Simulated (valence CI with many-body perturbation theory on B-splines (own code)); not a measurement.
Values are calculated unless marked as measured or tabulated.
**Ladder of approximations for Rf71+**

Level of theory: valence CI with perturbative core correlation (CI+MBPT): five valence electrons over a frozen Dirac-Fock core [Ar] 3d10, radial functions for each j: 9 s, 9 p, 8 d, 6 f, 3 g, 1 h, with the one-electron correlation potential Σ1, the two-electron term Σ2, the three-electron term Σ3, Breit, model QED; selected CI, second order for the rest (own B-spline code, finite nucleus).

The last digits are not significant, and no measured levels were compared; by estimate large intervals hold to a few tenths of a per cent, small ones and those within an open d or f shell to about a per cent. Among the levels kept, up to 550 cm⁻¹ of a level comes from second order outside the variational space, and about a tenth of that is noise between levels of different J, which matters for small intervals.

Each rung adds one term. CI alone is the Dirac-Coulomb CI over the frozen core; QED comes last and gives the full result, which names the levels. Energies are above (4s^2 4p1/2^2 4p3/2) J=3/2 on the same rung, in eV.

Levels are named by their leading jj configuration (3d3/2^4 stands for four electrons in 3d with j = 3/2), which in mixed levels can hold well under half, so a name can repeat and another be missing. Letters in brackets count levels of one name in rising energy.

```
                             Level  CI alone
        (4s^2 4p1/2^2 4d3/2) J=3/2    269.05
        (4s^2 4p1/2^2 4d5/2) J=5/2    401.28
        (4s^2 4p1/2 4p3/2^2) J=3/2    609.16
        (4s^2 4p1/2 4p3/2^2) J=5/2    617.41
        (4s^2 4p1/2 4p3/2^2) J=1/2    628.83
        (4s^2 4p1/2^2 4f5/2) J=5/2    690.42
        (4s^2 4p1/2^2 4f7/2) J=7/2    732.10
        (4s 4p1/2^2 4p3/2^2) J=5/2    798.21
        (4s 4p1/2^2 4p3/2^2) J=1/2    823.39
        (4s 4p1/2^2 4p3/2^2) J=3/2    825.55
(4s^2 4p1/2 4p3/2 4d3/2) J=5/2 [a]    876.27
(4s^2 4p1/2 4p3/2 4d3/2) J=3/2 [a]    877.93
(4s^2 4p1/2 4p3/2 4d3/2) J=1/2 [a]    877.71
    (4s^2 4p1/2 4p3/2 4d3/2) J=7/2    885.54
(4s^2 4p1/2 4p3/2 4d3/2) J=5/2 [b]    910.67
(4s^2 4p1/2 4p3/2 4d3/2) J=3/2 [b]    915.05
```

What do these energies become with core correlation, Breit and QED?

(4s^2 4p1/2^2 4d3/2) J=3/2 266.58 (-2.466); (4s^2 4p1/2^2 4d5/2) J=5/2 396.78 (-4.497); (4s^2 4p1/2 4p3/2^2) J=3/2 604.10 (-5.062); (4s^2 4p1/2 4p3/2^2) J=5/2 612.03 (-5.379); (4s^2 4p1/2 4p3/2^2) J=1/2 623.60 (-5.234); (4s^2 4p1/2^2 4f5/2) J=5/2 684.36 (-6.053); (4s^2 4p1/2^2 4f7/2) J=7/2 725.11 (-6.992); (4s 4p1/2^2 4p3/2^2) J=5/2 792.28 (-5.937); (4s 4p1/2^2 4p3/2^2) J=1/2 817.19 (-6.199); (4s 4p1/2^2 4p3/2^2) J=3/2 818.89 (-6.662); (4s^2 4p1/2 4p3/2 4d3/2) J=5/2 [a] 868.53 (-7.740); (4s^2 4p1/2 4p3/2 4d3/2) J=3/2 [a] 870.20 (-7.726); (4s^2 4p1/2 4p3/2 4d3/2) J=1/2 [a] 870.21 (-7.492); (4s^2 4p1/2 4p3/2 4d3/2) J=7/2 877.49 (-8.059); (4s^2 4p1/2 4p3/2 4d3/2) J=5/2 [b] 901.74 (-8.936); (4s^2 4p1/2 4p3/2 4d3/2) J=3/2 [b] 905.85 (-9.197).

How does the ionisation energy move along the ladder, and which term matters most?

CI alone 5397.6, + Σ1 5399.4, + Σ2 5400.1, + Σ3 5399.6, + Breit 5394.3, + QED 5393.2 eV. The largest step is Breit, -5.4 eV. NIST lists 5390 ± 60 eV (theoretical).

Run time: the run behind this took 4.1 min of wall time on one thread of Arm Neoverse V1. The host was shared with other jobs, which can slow a run.
